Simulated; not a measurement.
Someone meant to run PBE/6-31G run with an electronic-structure code on H9Si4, charge +1, singlet, at a GFN2-xTB geometry (a state made from the parent by changing its charge).

Here is a job for the program.
Input:
```yaml
crystal:
  periodic: [false, false, false]
  atoms:
    - {symbol: Si, position_ang: [2.83461385, 1.25195353, 0.15657898]}
    - {symbol: Si, position_ang: [0.53900013, 1.02013921, -0.26201316]}
    - {symbol: Si, position_ang: [-0.49651089, -1.04956433, 0.29799464]}
    - {symbol: Si, position_ang: [-2.78636479, -1.18456901, -0.18558529]}
    - {symbol: H, position_ang: [3.97886366, 0.89278979, -0.69174894]}
    - {symbol: H, position_ang: [3.52868290, 1.70097586, 1.37080181]}
    - {symbol: H, position_ang: [0.06035323, 2.22265767, 0.45077226]}
    - {symbol: H, position_ang: [0.53083379, 1.40513357, -1.68862991]}
    - {symbol: H, position_ang: [0.39831523, -1.99542199, -0.39136990]}
    - {symbol: H, position_ang: [-0.09362012, -1.18085375, 1.70887554]}
    - {symbol: H, position_ang: [-3.46366779, -0.17295302, 0.62514616]}
    - {symbol: H, position_ang: [-2.94569849, -0.87637514, -1.60702807]}
    - {symbol: H, position_ang: [-3.26439882, -2.52738476, 0.12552856]}
basis:
  gaussian:
    orbitals: 6-31G
hamiltonian:
  xc: pbe
total_charge: 1
accuracy: tight
```

Output, abridged:

```
Error: YAML parse error: error: line 23 column 1: unknown variant `tight`, expected one of low, medium, high
  --> <input>:23:1
   |
21 |   xc: pbe
22 | total_charge: 1
23 | accuracy: tight
   | ^ unknown variant `tight`, expected one of low, medium, high
```

### Question
Diagnose this run.

### Answer
accuracy has a value that isn't offered. The program stops before any SCF cycle: `Error: YAML parse error: error: line 23 column 1: unknown variant 'tight', expected one of low, medium, high`. Mend: low, medium or high.
```diff
 total_charge: 1
-accuracy: tight
```
The mended run converges to -1162.26775 Eh.
